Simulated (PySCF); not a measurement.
(Me2Al-mu-SMe)2: computed shieldings and shifts

(Me2Al-mu-SMe)2, C6H18Al2S2, point group C1.

Geometry:
```csv
atom,x (Å),y (Å),z (Å)
Al1,0.992,1.092,0.821
C2,0.154,1.533,2.540
C3,2.704,1.788,0.180
S4,-0.578,1.408,-0.944
C5,-2.196,1.325,-0.106
Al6,-0.100,-0.870,-1.445
C7,-1.771,-1.900,-1.442
C8,1.235,-0.861,-2.874
S9,1.097,-1.273,0.570
C10,-0.172,-1.892,1.725
H11,-0.047,2.616,2.609
H12,-0.798,1.013,2.732
H13,0.834,1.281,3.373
H14,3.524,1.504,0.862
H15,2.689,2.889,0.123
H16,2.969,1.413,-0.822
H17,-2.402,2.303,0.347
H18,-2.219,0.555,0.675
H19,-2.965,1.101,-0.856
H20,-2.355,-1.816,-0.512
H21,-2.427,-1.577,-2.269
H22,-1.564,-2.972,-1.601
H23,1.602,-1.882,-3.074
H24,0.809,-0.473,-3.814
H25,2.112,-0.240,-2.632
H26,-1.095,-1.301,1.684
H27,-0.399,-2.934,1.463
H28,0.237,-1.854,2.742
```

GIAO calculations in PySCF on the PBE0-D3(BJ)/def2-SVP structure: isolated species, non-relativistic, equivalent atoms averaged; basis pcSseg-1 (pcSseg-2 on Al).

**Question.** Give the isotropic shieldings (ppm) with B3LYP, PBE, PBE0.

**Answer.** 
```csv
atoms,environment,B3LYP,PBE,PBE0
S4/S9,"sulfur bonded to C, 2 Al",644,636,670
Al1/Al6,"aluminium bonded to 2 C, 2 S",376.0,370.8,387.0
C5/C10,"carbon bonded to S, 3 H",163.4,163.7,169.2
C2/C3/C7/C8,"carbon bonded to Al, 3 H",191.1,191.8,195.8
H17/H18/H19/H26/H27/H28,hydrogen on a carbon bonded to S,29.36,29.12,29.26
H11/H12/H13/H14/H15/H16/H20/H21/H22/H23/H24/H25,hydrogen on a carbon bonded to Al,31.87,31.64,31.73
HOMO–LUMO gap (eV),–,6.81,5.16,7.22
```

**Question.** And the chemical shifts, against references computed in the same way?

**Answer.** 
```tsv
atoms	nucleus, reference	B3LYP	PBE	PBE0
S4/S9	33S, CS2	-159	-145	-174
Al1/Al6	27Al, [Al(H2O)6]3+	195.2	190.0	189.1
C5/C10	13C, TMS	15.9	16.3	15.2
C2/C3/C7/C8	13C, TMS	-11.8	-11.8	-11.4
H17/H18/H19/H26/H27/H28	1H, TMS	2.02	2.07	2.01
H11/H12/H13/H14/H15/H16/H20/H21/H22/H23/H24/H25	1H, TMS	-0.48	-0.44	-0.46
```

**Question.** Which part of the shielding of S4/S9 depends on the functional?

**Answer.** Diamagnetic: B3LYP 1065, PBE 1064, PBE0 1064 ppm; paramagnetic: B3LYP -421, PBE -429, PBE0 -394 ppm. The diamagnetic part, set mainly by inner electrons, hardly moves; the paramagnetic part goes with low-lying magnetically allowed excitations and carries the spread.

Wall times with 28 atoms in the input: B3LYP/pcSseg-1 Al:pcSseg-2 NMR shielding, 48 s; PBE/pcSseg-1 Al:pcSseg-2 NMR shielding, 55 s; PBE0/pcSseg-1 Al:pcSseg-2 NMR shielding, 66 s. They ran on 2 threads of Intel Xeon 6975P-C. Each time covers all that its run computed. The hosts were shared, so the times are rough.
